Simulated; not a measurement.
```yaml
crystal:
  periodic: [false, false, false]
  atoms:
    - {symbol: C, position_ang: [0.211936, -1.317130, 0.910659]}
    - {symbol: N, position_ang: [0.034531, -0.160910, 0.106207]}
    - {symbol: Nb, position_ang: [-0.183082, 1.248436, -0.873885]}
    - {symbol: F, position_ang: [-1.447019, 0.810247, -2.183383]}
    - {symbol: F, position_ang: [1.484769, 1.654987, -1.620474]}
    - {symbol: F, position_ang: [-0.792602, 2.609109, 0.258094]}
    - {symbol: H, position_ang: [1.253692, -1.651206, 0.879633]}
    - {symbol: H, position_ang: [-0.422746, -2.134518, 0.554439]}
    - {symbol: H, position_ang: [-0.051079, -1.105312, 1.951712]}
basis:
  gaussian: {orbitals: def2-SVPD}
magnetization: {spin_polarized: true, initial_magnetization: 3}
hamiltonian: {xc: {name: SVWN5}}
```

```sh
$ dft run in.yaml --threads 4 --pin off --events-out ev --progress --plain --max-ram 10444MiB
```

Output, abridged:

```
Error: a molecule whose nuclei and cores have a total charge of 56 cannot have a net charge of 0 together with 3 unpaired electrons
```

In this input the number of unpaired electrons doesn't fit the electron count. The program refused the input.
